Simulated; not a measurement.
A made-up structure of C2H5NSi, singlet:

Si1  (-0.505, 1.165, 0.181)
C2  (0.211, -0.389, -0.570)
C3  (0.732, -1.494, 0.218)
N4  (-0.414, -1.763, -0.174)
H5  (-1.773, 1.544, -0.497)
H6  (-0.453, -2.779, -0.101)
H7  (0.459, 2.289, 0.030)
H8  (0.527, -0.340, -1.613)
H9  (1.529, -1.941, 0.799)
(Å)

It is relaxed with PBE-D4/def2-SVP and then PBE0-D4/def2-TZVP. Atoms count as bonded within 1.22 times the sum of their covalent radii (H–H: 0.88 Å). The end point is not checked to be a true minimum.

Q: Does its bonding change? (A judgement: the text doesn't fix the answer.)

A: By the calculation: Yes. Formed: Si1–C3; broken: none.

Where it ends: The first stage lowers the energy by 3.58 eV in 12 steps. It ends as C₂H₅NSi (N1C2[SiH2]C12):
Si1  (-0.289, 0.835, 0.024)
C2  (0.123, -0.619, -1.006)
C3  (0.357, -0.815, 0.477)
N4  (-0.665, -1.605, -0.239)
H5  (-1.683, 1.249, 0.299)
H6  (-0.271, -2.529, -0.424)
H7  (0.704, 1.932, 0.013)
H8  (0.803, -0.898, -1.797)
H9  (1.233, -1.258, 0.927)
(Å)

For scale, one of the runs: PBE0-D4/def2-TZVP relaxation, 160 basis functions, launched by `dft run in.yaml --threads 2 --pin off --events-out ev --progress --plain --max-ram 4352MiB`. The run took about 26 s on 2 CPU threads of an Arm Neoverse V2 (shared host).
